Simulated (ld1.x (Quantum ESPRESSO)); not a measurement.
# Pseudopotential generation for xenon (Xe): PAW, LDA (PZ), scalar-relativistic.

```json
{"Element": "Xe (Z = 54)", "Generator": "ld1.x (Quantum ESPRESSO) 7.5", "Type": "PAW", "Functional": "LDA (PZ)", "Relativity": "scalar-relativistic", "Frozen core": "[Kr] 4d10", "Valence charge": "8", "Reference configuration": "5s2 5p6", "Partial waves": "5s (bound): rcut 1.35, rcutus 1.50 bohr; 5s channel at -0.65 Ry: rcut 1.35, rcutus 1.50 bohr; 5p (bound): rcut 2.10, rcutus 2.30 bohr; 5p channel at 0.4 Ry: rcut 2.10, rcutus 2.30 bohr; 5d channel at 0.4 Ry: rcut 1.85, rcutus 2.45 bohr; 5d channel at 1.05 Ry: rcut 1.85, rcutus 2.45 bohr", "Local potential": "all-electron potential smoothed inside 1.90 bohr (lloc = -2)", "Core correction": "Bessel-smoothed model core inside 1.40 bohr", "Augmentation charge": "PSQ, inside the norm-conserving radii"}
```

All-electron outer shells of the reference configuration (LDA (PZ), scalar-relativistic, ld1.x):

```
shell  level (eV)  outermost node (bohr)  outermost maximum (bohr)
   4p     -141.02                   0.36                      0.69
   4d      -59.45                   0.34                      0.75
   5s      -19.98                   0.85                      1.63
   5p       -8.39                   0.92                      1.91
```

Question: Does the generator finish with these settings?

Answer: No. ld1.x (Quantum ESPRESSO) 7.5 stopped with "new_paw_hamiltonian: negative rho": the pseudo-density turned negative during the self-consistent test, most likely because a state had been found with a wrong node count and its wave set to zero before. Before that it printed "Warning: n=1, l=0 expected 0 nodes, found 1".

Timing: the calculation behind this lasted 0.53 s of wall time on one thread (processor not recorded).
